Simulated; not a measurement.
A set of 12 reactions (group exchange), with CCSD(T)/CBS values in kJ/mol:

```json
{"reaction": "`C=[N][GaH2]` + `C[SiH](N)CS` → `C[SiH](N)[GaH2]` + `C=NCS`", "ΔE": "83.3"}
{"reaction": "`[CH3][Al]([NH2])[SiH2][SiH3]` + BH₃ → `[BH2][Al]([CH3])[NH2]` + `[SiH3][SiH3]`", "ΔE": "46.9"}
{"reaction": "`CCCOC(=O)CCCl` + `CCC` → `CCCCOC(=O)CCCl` + `CC`", "ΔE": "0.8"}
{"reaction": "`[CH3][AlH][SnH2][SiH3]` + `[CH2]1[CH2][GaH]1` → `[SiH3][CH]1[CH2][GaH]1` + `[CH3][AlH][SnH3]`", "ΔE": "-24.2"}
{"reaction": "`O[SiH2]S[SiH3]` + `BC` → `BC[SiH2]O` + `[SiH3]S`", "ΔE": "59.1"}
{"reaction": "`FB([SiH3])[SeH]` + `[F][GaH][F]` → `[F][Ga]([F])[SeH]` + `FB[SiH3]`", "ΔE": "-12.5"}
{"reaction": "`C=C[SiH2]O[SiH](F)F` + `CC(C)I` → `C=C[SiH2]I` + `CC(C)O[SiH](F)F`", "ΔE": "64.7"}
{"reaction": "`FC[TeH]` + `[CH3][GeH3]` → `[GeH3][CH2][TeH]` + `CF`", "ΔE": "-4.7"}
{"reaction": "`C=C(F)[SiH2][SeH]` + `C=C(O)[SiH2]O` → `O[SiH2][SiH2][SeH]` + `C=C(O)C(=C)F`", "ΔE": "1.5"}
{"reaction": "`B[CH2][GeH2][SeH]` + `C=N` → `BCC=N` + `[GeH3][SeH]`", "ΔE": "32.8"}
{"reaction": "`BB[SiH3]` + `C=C(S)Cl` → `BBCl` + `C=C([SiH3])S`", "ΔE": "-156.7"}
{"reaction": "`[BH2][AlH][O]C` + `C=C=C(C)Cl` → `C[O][AlH][Cl]` + `BC(C)=C=C`", "ΔE": "-302.6"}
```

Computed with an electronic-structure code on PBE0-D4/def2-TZVP structures; ΔE is electronic, products minus reactants. CCSD(T)/CBS is the MP2 limit (def2-TZVPP, def2-QZVPP) plus CCSD(T) − MP2 in def2-TZVPP, frozen cores. This one scheme is used for every species. DFT in def2-TZVPP. B3LYP here is the variant with VWN-RPA as its local correlation; programs differ in this. def2 core potentials past Kr. For Ga, Ge, I, Se, Sn, Te outer-core shells are correlated without core-valence functions, which leaves a few kJ/mol of doubt a bond. Scalar relativity is left out up to krypton. One conformer a species, not always the lowest.

**Question.** Give the mean, mean absolute and largest difference (level minus CCSD(T)/CBS, kJ/mol) for: r2SCAN-D4, PBE0-D4, B3LYP-D4, ωB97M-V, B2PLYP, PBE, r2SCAN, PBE0, HF/def2-TZVPP, MP2/def2-TZVPP, SCS-MP2/def2-TZVPP, CCSD/def2-TZVPP, HF/def2-QZVPP, HF/CBS(def2). (An estimate is asked.)

**Answer.** Computed: 
```
             level  mean  mean absolute  largest
         r2SCAN-D4  -0.3            6.4    -13.0
           PBE0-D4  -1.1            7.4    -16.8
          B3LYP-D4  -1.8            4.6    -20.4
           ωB97M-V  -1.1            3.5     -9.0
            B2PLYP  -1.1            2.8     -7.7
               PBE  -0.7           11.1     23.6
            r2SCAN  -0.5            6.4    -12.9
              PBE0  -1.5            8.3    -17.4
     HF/def2-TZVPP  -5.3            9.8    -19.5
    MP2/def2-TZVPP   1.6            5.5     18.1
SCS-MP2/def2-TZVPP   0.8            3.7     13.0
   CCSD/def2-TZVPP  -0.3            2.9     11.3
     HF/def2-QZVPP  -5.2            9.8    -19.4
      HF/CBS(def2)  -5.2            9.8    -19.6
```

The largest T1 diagnostic in the set is 0.017, for `[SiH3][CH]1[CH2][GaH]1` (customary mark 0.02).

CCSD(T)/CBS is a level of theory with its own doubt, and the functionals carry their triple-zeta basis error, so these figures describe this set and don't rank the functionals.

Wall times of runs on species here (4 to 23 atoms): PBE0-D4/def2-TZVPP single point (48 runs), 0.45 to 7.5 s each on 2 to 4 threads, plus one NVIDIA H100 GPU for 5 of the runs; r2SCAN-D4/def2-TZVPP single point (48 runs), 0.9 to 9 s each on 2 to 4 threads, plus one NVIDIA H100 GPU for 5 of the runs; wB97M-V/def2-TZVPP single point (48 runs), 1.5 to 23 s each on 2 to 4 threads, plus one NVIDIA H100 GPU for 5 of the runs; CCSD(T)/def2-QZVPP single point (7 runs), 4.6 s to 4.8 min each on 2 to 4 threads, plus one NVIDIA H100 GPU for 2 of the runs; PBE0-D4/def2-TZVP relaxation (48 runs), 2 s to 2.4 min each on 2 to 4 threads, plus one NVIDIA H100 GPU for 5 of the runs; PBE0-D4/def2-TZVP vibrational analysis (33 runs), 3.5 s to 3.4 min each on 2 to 4 threads. They ran on various AMD EPYC, Arm Neoverse and Intel Xeon processors (where recorded). Some hosts and some GPUs were shared with other jobs. The program was a development build.
